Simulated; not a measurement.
Isomers of C$_{2}$H$_{4}$F$_{2}$OSi, relaxed with PBE0-D4/def2-TZVP; electronic energies, one conformer each and not always the lowest. Functionals use def2-TZVPP; CBS adds triple-zeta CCSD(T) − MP2 to the MP2 limit of def2-TZVPP and def2-QZVPP.

Order them by energy at frozen-core CCSD(T)/CBS, lowest first. (Best estimate.)
A. `F[C@@H]1C[Si@@H](F)O1`
B. `C[Si](F)(F)C=O`
C. `F[C@@H]1CO[Si@H]1F`
D. `O=C([SiH3])C(F)F`
E. `O=CC(F)(F)[SiH3]`
F. `OC1[SiH2]C1(F)F`

B (0.0 kcal/mol), A (23.9 kcal/mol), C (40.1 kcal/mol), D (110.0 kcal/mol), E (114.3 kcal/mol), F (138.5 kcal/mol).

How do MP2/CBS(def2), PBE-D4, B3LYP, PBE0-D4 place them (kcal/mol, against `C[Si](F)(F)C=O`)? (Estimate.)

The calculation gave: 
```
                 isomer  MP2/CBS(def2)  PBE-D4  B3LYP  PBE0-D4
     `O=C([SiH3])C(F)F`          115.0   100.5  105.5    103.8
     `O=CC(F)(F)[SiH3]`          119.1   104.4  109.6    107.8
`F[C@@H]1C[Si@@H](F)O1`           23.4    21.8   25.9     19.8
      `OC1[SiH2]C1(F)F`          142.2   124.5  135.7    128.0
   `F[C@@H]1CO[Si@H]1F`           40.4    37.3   40.9     36.1
```

B3LYP here is the variant with VWN-RPA as its local correlation; programs differ in this.

Wall times of runs on species here (10 atoms): PBE-D4/def2-TZVPP single point (6 runs), 1.8 to 2.9 s each; CCSD(T)/def2-TZVPP single point (6 runs), 1.8 to 4.5 min each. They ran on 4 threads of Arm Neoverse V1 or Intel Xeon Platinum 8488C. The hosts were shared with other jobs. The program was a development build.
